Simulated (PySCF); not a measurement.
## Nuclear repulsion and electron count by hand

System: CH3Li, charge +1, doublet, geometry from GFN2-xTB (such geometries of metal compounds can be far from the true shape) (a state made from the parent by changing its charge; the spin is typed, not shown lowest). Level: PySCF with PBE/aug-cc-pVDZ. Sums are taken with unrounded values, so a last digit can differ.

Coordinates (Å):

```
atom         x         y         z
----  --------  --------  --------
Li1   -1.19438  -0.71098  -1.04751
C2     0.34993   0.20830   0.30690
H3     0.76466  -0.67114   0.78103
H4    -0.26666   0.84274   0.92943
H5     0.98557   0.71153  -0.40931
```

Task: Work out the nuclear repulsion energy and the numbers of alpha and beta electrons.

Result: In atomic units each pair adds Z_i Z_j / r_ij, with r in bohr (1 bohr = 0.529177 Å).
| pair | r (Å) | r (bohr) | Z_i Z_j | term (Eh) |
|---|---|---|---|---|
| Li1-C2 | 2.2504 | 4.2527 | 18 | 4.2326 |
| Li1-H3 | 2.6801 | 5.0647 | 3 | 0.5923 |
| Li1-H4 | 2.6801 | 5.0647 | 3 | 0.5923 |
| Li1-H5 | 2.6801 | 5.0647 | 3 | 0.5923 |
| C2-H3 | 1.0818 | 2.0443 | 6 | 2.9351 |
| C2-H4 | 1.0818 | 2.0443 | 6 | 2.9351 |
| C2-H5 | 1.0818 | 2.0443 | 6 | 2.9351 |
| H3-H4 | 1.8378 | 3.4729 | 1 | 0.2879 |
| H3-H5 | 1.8378 | 3.4729 | 1 | 0.2879 |
| H4-H5 | 1.8378 | 3.4729 | 1 | 0.2879 |
The sum is 15.6786 Eh; PySCF gives 15.6786 Eh. The atomic numbers add up to 12, so at charge +1 there are 11 electrons; multiplicity 2 means 1 unpaired, so 6 alpha and 5 beta.
